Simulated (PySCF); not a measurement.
C₂H₇N₂, SMILES [NH]CCN (connectivity only; charge and spin as stated), charge -1, multiplicity 1. Coordinates come from a PBE-D3(BJ)/def2-SVPD optimisation. The multiplicity is an assumed one; no other spin state was optimised. The isomer is the one that the SMILES or the coordinates give; other isomers of the formula were not compared. One conformer was computed; it need not be the lowest.

Level of theory: PBE-D3(BJ)/def2-SVPD (PySCF).

Harmonic wavenumbers (cm⁻¹): 144, 202, 282, 362, 474, 751, 815, 880, 982, 1015, 1096, 1122, 1147, 1223, 1260, 1277, 1287, 1353, 1423, 1542, 2307, 2801, 2869, 2967, 3288, 3308, 3453. Rotational constants (GHz): 28.04, 3.885, 3.636; symmetry number 1.

Problem. Work out the zero-point energy and the ideal-gas rigid-rotor harmonic-oscillator thermochemistry at 298.15 K and 1 atm.

Solution. ZPE = ½ Σ hcν = ½ × 39634 cm⁻¹ = 237.06 kJ/mol. H − E(el) = 254.03 kJ/mol. Entropy in J/(mol K): translation 159.62, rotation 101.30, vibration 39.15, total 300.07. G − E(el) = 164.57 kJ/mol. Cp = 86.43 J/(mol K). Modes under 150 cm⁻¹ make the vibrational entropy uncertain.
